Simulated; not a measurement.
`[GaH2][N]1BC1` + `N=CO` → `O/C=[N]/[GaH2]` + `B1CN1` at 298.15 K and 1 bar (ligand exchange at a Ga–N bond).

Gas-phase electronic energies from the program, PBE0-D4/def2-TZVP geometries. CCSD(T)/CBS is the MP2 limit (def2-TZVPP, def2-QZVPP) plus CCSD(T) − MP2 in def2-TZVPP, frozen cores. This one scheme is used for every species. For Ga outer-core shells are correlated without core-valence functions, which leaves a few kJ/mol of doubt a bond. Scalar relativity is left out up to krypton. One conformer a species, not always the lowest.

```csv
species,CCSD(T)/CBS energy (Eh),H − E (kJ/mol),S (J/(mol·K))
`[GaH2][N]1BC1`,-2044.47092,169.3,320.6
`N=CO`,-169.71775,133.0,250.2
`O/C=[N]/[GaH2]`,-2094.25715,147.3,322.7
`B1CN1`,-119.91915,153.4,254.8
```

H − E and S are ideal-gas, rigid-rotor, harmonic terms from PBE0-D4/def2-TZVP, for one conformer and one mirror image of each species. 1 Eh = 2625.50 kJ/mol, R = 8.31446 J/(mol·K).

Task: By hand: ΔE, ΔH, ΔS and ΔG.

Result: ΔE = (-2094.25715) + (-119.91915) − (-2044.47092) − (-169.71775) = 0.01237 Eh = 32.5 kJ/mol. Δ(H − E) = 147.3 + 153.4 − 169.3 − 133.0 = -1.6, so ΔH = 30.9 kJ/mol. ΔS = 322.7 + 254.8 − 320.6 − 250.2 = 6.7 J/(mol·K). ΔG = 30.9 − 298.15 × (6.7)/1000 = 28.9 kJ/mol.

Task: By hand: the equilibrium constant, and the temperature at which ΔG would vanish if ΔH and ΔS stayed fixed.

Result: log₁₀ K = −ΔG/(RT ln 10) = -5.1. ΔG = 0 at ΔH/ΔS = 4612 K, far beyond where these terms or the molecules hold.

The number of gas molecules stays the same, so ΔS is small and ΔH decides. A doubt of 5 kJ/mol in ΔE shifts log₁₀ K by 0.9 here. Other conformers and mirror images would add mixing entropy, several J/(mol·K) or more a flexible species. These are equilibria of isolated gas molecules and say nothing of rates. Largest T1 diagnostic: 0.016 (customary marks: 0.02 for closed shells, 0.045 for open ones).

Wall-clock times of runs on species here (6 to 9 atoms): PBE0-D4/def2-TZVPP single point (4 runs), 0.85 to 4.2 s each; MP2/def2-QZVPP single point (2 runs), 8.5 to 29 s each; CCSD(T)/def2-TZVPP single point (4 runs), 8 s to 2.3 min each; PBE0-D4/def2-TZVP relaxation (4 runs), 7 to 68 s each; PBE0-D4/def2-TZVP vibrational analysis (4 runs), 23 s to 3.1 min each; CCSD(T)/def2-QZVPP single point (2 runs), 8.6 to 9.2 min each. They ran on 2 threads of various AMD EPYC, Arm Neoverse and Intel Xeon processors. The hosts were shared, and the program was a development build.
